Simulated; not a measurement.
Question: Charge is removed step by step from the 7s down level of neutral dubnium, starting from [Rn] 5f14 6d3 7s(up 1, down 1). All-electron calculation, scalar-relativistic Kohn-Sham, PBE, spin-polarised, spherical densities, point nucleus; open shells are filled with parallel spins first (spin-orbit coupling, left out, can overturn this in heavy ions). Program: a radial shooting solver on a logarithmic mesh with Libxc functionals. At the starting occupation the eigenvalue is -5.519 eV. Estimate the energy to remove one whole electron from this level, the eigenvalue at the end, and how far E(n) bends from a straight line.

Answer: Delta-SCF 8.367 eV; final eigenvalue -11.117 eV; the deviation from the straight line is -0.729 eV at 0.5 electron removed, the largest on the grid computed. Slater's transition state (half an electron removed) gives 8.346 eV. Integrating minus the eigenvalue over the occupation (Janak's theorem) gives 8.371 eV. In this scalar-relativistic scheme the density is built from large components alone, so the theorem holds only approximately. The mean slope of the eigenvalue, de/dn, is 5.60 eV per electron.

Time and hardware: 11 timed runs behind this needed 0.36 to 0.39 s of wall time each (median 0.38 s), on one thread (processor not recorded).
